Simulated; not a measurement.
Ionisation ladder of barium, from Ba I to Ba XXII. Each ion is in the ground configuration listed by NIST, and IE = E(next ion) - E(this ion). Method: Dirac Kohn-Sham, BLYP, spin-unpolarised, spherical densities, finite nucleus; open shells fill j = l - 1/2 first; Fermi nuclear charge, rms radius 4.8378 fm; computed with a radial shooting solver on a logarithmic mesh with Libxc functionals.

species       configuration  E (hartree)  IE, Delta-SCF (eV)  -e(HOMO) (eV)   HOMO  <r> HOMO (bohr)  IE, NIST (eV)       kind  error (eV)
Ba I               [Xe] 6s2   -8139.7110               5.272          3.070  6s1/2             4.77          5.212       exp.      +0.060
Ba II              [Xe] 6s1   -8139.5173              10.061          7.582  6s1/2             4.31         10.004       exp.      +0.057
Ba III                 [Xe]   -8139.1475              35.539         30.025  5p3/2             1.92         35.844       exp.      -0.305
Ba IV     [Kr] 4d10 5s2 5p5   -8137.8415              46.974         41.158  5p3/2             1.86           47.0  semi-emp.      -0.026
Ba V      [Kr] 4d10 5s2 5p4   -8136.1152              58.966         52.883  5p3/2             1.80             58     theory      +0.966
Ba VI     [Kr] 4d10 5s2 5p3   -8133.9483              71.450         65.131  5p3/2             1.75             71     theory      +0.450
Ba VII    [Kr] 4d10 5s2 5p2   -8131.3225              87.460         80.723  5p1/2             1.65             86     theory      +1.460
Ba VIII   [Kr] 4d10 5s2 5p1   -8128.1084              101.20         94.264  5p1/2             1.61            101     theory        +0.2
Ba IX         [Kr] 4d10 5s2   -8124.3895              132.28         124.66  5s1/2             1.47            131  semi-emp.        +1.8
Ba X          [Kr] 4d10 5s1   -8119.5281              147.83         139.97  5s1/2             1.44          146.5  semi-emp.        +1.3
Ba XI             [Kr] 4d10   -8114.0955              241.78         228.14  4d5/2            0.781            241     theory        +0.8
Ba XII             [Kr] 4d9   -8105.2103              269.57         255.55  4d5/2            0.767            267     theory        +2.5
Ba XIII            [Kr] 4d8   -8095.3037              298.12         283.72  4d5/2            0.754            296     theory        +2.1
Ba XIV             [Kr] 4d7   -8084.3481              327.39         312.63  4d5/2            0.742            325     theory        +2.4
Ba XV              [Kr] 4d6   -8072.3167              357.37         342.27  4d5/2            0.730            354     theory        +3.4
Ba XVI             [Kr] 4d5   -8059.1835              388.04         372.59  4d5/2            0.719            390     theory        -2.0
Ba XVII            [Kr] 4d4   -8044.9232              422.97         407.06  4d3/2            0.702            422     theory        +1.0
Ba XVIII           [Kr] 4d3   -8029.3794              455.22         438.98  4d3/2            0.692            455     theory        +0.2
Ba XIX             [Kr] 4d2   -8012.6505              488.11         471.56  4d3/2            0.682            488     theory        +0.1
Ba XX              [Kr] 4d1   -7994.7129              521.63         504.76  4d3/2            0.672            520     theory        +1.6
Ba XXI                 [Kr]   -7975.5435              647.28         629.87  4p3/2            0.651            646     theory        +1.3
Ba XXII   [Ar] 3d10 4s2 4p5   -7951.7563              682.38         664.77  4p3/2            0.644            679     theory        +3.4

Reference values: NIST Atomic Spectra Database (exp. = measured, semi-emp. = semi-empirical, theory = theoretical value adopted there). Errors are taken from the NIST values before rounding. The ionisation energy per charge of the ion left behind rises most, in proportion, at Ba III ([Xe]), from 5.030 to 11.846 eV. Against the entries that are not theoretical the mean signed error is +0.5 % and the largest +1.4 %. Spin polarisation and multiplet splitting are left out, so open shells lie too high by an amount that depends on their filling.

Beside tabulated values, note that spin-unpolarised runs miss the spin-polarisation part of the exchange energy of open shells.

Time and hardware: 23 timed runs behind this took 0.08 to 2.8 s of wall time each (median 0.1 s), on one thread (processor not recorded).
